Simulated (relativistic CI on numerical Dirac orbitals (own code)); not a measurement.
# No³⁺: 6p photoemission

Computed with this model: Dirac-Coulomb-Breit CI, separate exchange-only KLI orbitals for each configuration, model QED, valence Slater integrals scaled by 0.7, multiplet model of photoemission in the sudden approximation; configurations [Rn] 5f13 → [Xe] 4f14 5d10 5f13 6s2 6p5; 300 K; Lorentzian 0.8 eV and Gaussian 0.5 eV FWHM. Energies are those of the free ion, without screening or charge transfer. The energies are binding energies and can lie tens of eV above those of solids. S is read from ⟨S²⟩ = S(S + 1).

free ion: ground-state S = 0.50, centroid 62.28 eV. Peaks (eV, height): 55.8 (100), 74.7 (54).

Strongest unbroadened transitions for free ion:

```tsv
Energy (eV)	Relative strength
55.75	62.8
55.80	78.9
55.86	100.0
57.18	45.4
57.71	0.8
58.82	3.1
74.52	63.6
74.89	81.7
77.37	0.1
```
